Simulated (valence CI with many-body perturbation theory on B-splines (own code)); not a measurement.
Level structure of Cf XCIV

Level of theory: configuration interaction combined with many-body perturbation theory (CI+MBPT): three valence electrons over a frozen Dirac-Fock core [He], radial functions for each j: 11 s, 11 p, 9 d, 7 f, 5 g, 2 h, 1 i, with the one-electron correlation potential Σ1, the two-electron term Σ2, the three-electron term Σ3, Breit, model QED; selected CI, second order for the rest (own B-spline code, finite nucleus).

The last digits are not significant, and no measured levels were compared; by estimate large intervals hold to a few tenths of a per cent, small ones and those within an open d or f shell to about a per cent.

Levels 46 to 90 of 118, with energies above the lowest level, (2s^2 2p1/2) J=1/2. "Leading %" is the weight of the configuration and term that name the level; weights of strongly mixed levels are sums over their largest components and can fall short. In the jj column 3d3/2^4 stands for four electrons in 3d with j = 3/2. Lifetimes count E1, E2, E3, M1 and M2 decay at the calculated energies, and are blank where another channel may lead or the interval is too uncertain; long ones can be off by a factor of two.

| No. | Configuration | Term | J | E (eV) | Leading % | Second component | Lifetime | Leading jj |
| --- | --- | --- | --- | --- | --- | --- | --- | --- |
| 46 | 2s.2p.3s | 2P° | 1/2 | 27342 | 89 | 11 % 2s.2p.3s 4P° | 551 as | 2s 2p3/2 3s (100 %) |
| 47 | 2s.2p.3p | 2D | 5/2 | 27349 | 44 | 38 % 2s.2p.3p 4D | 547 as | 2s 2p3/2 3p1/2 (100 %) |
| 48 | 2s.2p.3p | 4P | 3/2 | 27352 | 45 | 27 % 2s.2p.3p 4S | 1.39 fs | 2s 2p3/2 3p1/2 (100 %) |
| 49 | 2s.2p.3s | 2P° | 3/2 | 27357 | 82 | 17 % 2s.2p.3s 4P° | 1.02 fs | 2s 2p3/2 3s (100 %) |
| 50 | 2s.2p.3p | 2P | 1/2 | 27482 | 45 | 22 % 2s.2p.3p 2S | 480 as | 2s 2p3/2 3p1/2 (99 %) |
| 51 | 2s.2p.3p | 2D | 3/2 | 27483 | 60 | 19 % 2s.2p.3p 2P | 724 as | 2s 2p3/2 3p1/2 (99 %) |
| 52 | 2p2.3s | 4P | 3/2 | 27662 | 88 | 9 % 2p2.3s 2P | 1.21 fs | 2p1/2 2p3/2 3s (100 %) |
| 53 | 2p2.3s | 2D | 5/2 | 27677 | 66 | 34 % 2p2.3s 4P | 1.11 fs | 2p1/2 2p3/2 3s (100 %) |
| 54 | 2p2.3s | 2P | 1/2 | 27677 | 66 | 33 % 2p2.3s 4P | 619 as | 2p1/2 2p3/2 3s (99 %) |
| 55 | 2p2.3s | 2D | 3/2 | 27689 | 64 | 35 % 2p2.3s 2P | 649 as | 2p1/2 2p3/2 3s (100 %) |
| 56 | 2p2.3p | 4P° | 1/2 | 27761 | 50 | 28 % 2p2.3p 4D° | 327 as | 2p1/2 2p3/2 3p1/2 (100 %) |
| 57 | 2p2.3p | 4D° | 3/2 | 27765 | 53 | 24 % 2p2.3p 2D° | 327 as | 2p1/2 2p3/2 3p1/2 (100 %) |
| 58 | 2p2.3p | 2F° | 5/2 | 27774 | 51 | 30 % 2p2.3p 2D° | 329 as | 2p1/2 2p3/2 3p1/2 (100 %) |
| 59 | 2p2.3p | 2P° | 3/2 | 27862 | 44 | 23 % 2p2.3p 2D° | 335 as | 2p1/2 2p3/2 3p1/2 (99 %) |
| 60 | 2s2.4s | 2S | 1/2 | 28505 | 98 |  | 1.22 fs | 2s^2 4s (98 %) |
| 61 | 2s2.4p | 2P° | 1/2 | 28560 | 98 |  | 2.17 fs | 2s^2 4p1/2 (98 %) |
| 62 | 2s.2p.4s | 4P° | 1/2 | 28801 | 78 | 21 % 2s.2p.4s 2P° | 1.24 fs | 2s 2p1/2 4s (100 %) |
| 63 | 2s.2p.4s | 4P° | 3/2 | 28839 | 57 | 43 % 2s.2p.4s 2P° | 1.19 fs | 2s 2p1/2 4s (100 %) |
| 64 | 2s.2p.4p | 4D | 1/2 | 28848 | 67 | 21 % 2s.2p.4p 2P | 1.18 fs | 2s 2p1/2 4p1/2 (100 %) |
| 65 | 2s.2p.4s | 2P° | 1/2 | 28852 | 89 | 11 % 2s.2p.4s 4P° | 1.34 fs | 2s 2p1/2 4s (100 %) |
| 66 | 2s.2p.4p | 4D | 3/2 | 28886 | 38 | 36 % 2s.2p.4p 2D | 830 as | 2s 2p1/2 4p1/2 (100 %) |
| 67 | 2s.2p.4p | 4P | 1/2 | 28906 | 41 | 30 % 2s.2p.4p 2S | 1.29 fs | 2s 2p1/2 4p1/2 (100 %) |
| 68 | 2s.2p.3p | 4D | 7/2 | 28974 | 100 |  | 20.4 fs | 2s 2p3/2 3p3/2 (100 %) |
| 69 | 2s.2p.3p | 2P | 3/2 | 28992 | 55 | 32 % 2s.2p.3p 4S | 986 as | 2s 2p3/2 3p3/2 (100 %) |
| 70 | 2s.2p.3p | 4P | 5/2 | 29020 | 53 | 42 % 2s.2p.3p 2D | 1.07 fs | 2s 2p3/2 3p3/2 (100 %) |
| 71 | 2s.2p.3p | 2S | 1/2 | 29028 | 47 | 39 % 2s.2p.3p 2P | 600 as | 2s 2p3/2 3p3/2 (100 %) |
| 72 | 2s.2p.3d | 4D° | 5/2 | 29075 | 43 | 23 % 2s.2p.3d 2D° | 169 as | 2s 2p3/2 3d3/2 (100 %) |
| 73 | 2s.2p.3d | 2F° | 7/2 | 29085 | 48 | 42 % 2s.2p.3d 4F° | 181 as | 2s 2p3/2 3d3/2 (100 %) |
| 74 | 2s.2p.3d | 4D° | 3/2 | 29086 | 43 | 39 % 2s.2p.3d 4P° | 155 as | 2s 2p3/2 3d3/2 (100 %) |
| 75 | 2s.2p.3d | 4P° | 1/2 | 29097 | 81 | 16 % 2s.2p.3d 4D° | 173 as | 2s 2p3/2 3d3/2 (100 %) |
| 76 | 2s.2p.3p | 2D | 5/2 | 29122 | 70 | 17 % 2s.2p.3p 4D | 1.02 fs | 2s 2p3/2 3p3/2 (100 %) |
| 77 | 2s.2p.3p | 2P | 3/2 | 29150 | 56 | 29 % 2s.2p.3p 2D | 1.09 fs | 2s 2p3/2 3p3/2 (100 %) |
| 78 | 2s.2p.3p | 2S | 1/2 | 29158 | 58 | 20 % 2s.2p.3p 2P | 3.59 fs | 2s 2p3/2 3p3/2 (100 %) |
| 79 | 2s.2p.3d | 2D° | 3/2 | 29212 | 60 | 13 % 2s.2p.3d 4F° | 156 as | 2s 2p3/2 3d3/2 (98 %) |
| 80 | 2s.2p.3d | 2F° | 5/2 | 29213 | 67 | 16 % 2s.2p.3d 4F° | 177 as | 2s 2p3/2 3d3/2 (99 %) |
| 81 | 2s.2p.3d | 2P° | 1/2 | 29232 | 72 | 23 % 2s.2p.3d 4D° | 150 as | 2s 2p3/2 3d3/2 (100 %) |
| 82 | 2s2.4p | 2P° | 3/2 | 29248 | 97 |  | 3.79 fs | 2s^2 4p3/2 (97 %) |
| 83 | 2s2.4d | 2D | 3/2 | 29278 | 98 |  | 377 as | 2s^2 4d3/2 (98 %) |
| 84 | 2p2.4s | 4P | 1/2 | 29309 | 44 | 32 % 2p2.4s 2S | 1.25 fs | 2p1/2^2 4s (98 %) |
| 85 | 2p2.4p | 2P° | 1/2 | 29353 | 47 | 37 % 2p2.4p 4D° | 596 as | 2p1/2^2 4p1/2 (98 %) |
| 86 | 2p2.3p | 4D° | 5/2 | 29424 | 51 | 35 % 2p2.3p 4P° | 730 as | 2p1/2 2p3/2 3p3/2 (99 %) |
| 87 | 2p2.3p | 2P° | 1/2 | 29429 | 38 | 29 % 2p2.3p 4P° | 755 as | 2p1/2 2p3/2 3p3/2 (98 %) |
| 88 | 2p2.3p | 2D° | 3/2 | 29432 | 50 | 18 % 2p2.3p 2P° | 763 as | 2p1/2 2p3/2 3p3/2 (95 %) |
| 89 | 2p2.3p | 2F° | 7/2 | 29434 | 63 | 32 % 2p2.3p 4D° | 731 as | 2p1/2 2p3/2 3p3/2 (95 %) |
| 90 | 2s.2p.3d | 4F° | 9/2 | 29437 | 100 |  | 345 fs | 2s 2p3/2 3d5/2 (100 %) |

Time and hardware: the calculation behind this took 2.3 min (wall time) on one thread of Arm Neoverse V1. The host was shared with other jobs, which can slow a run.
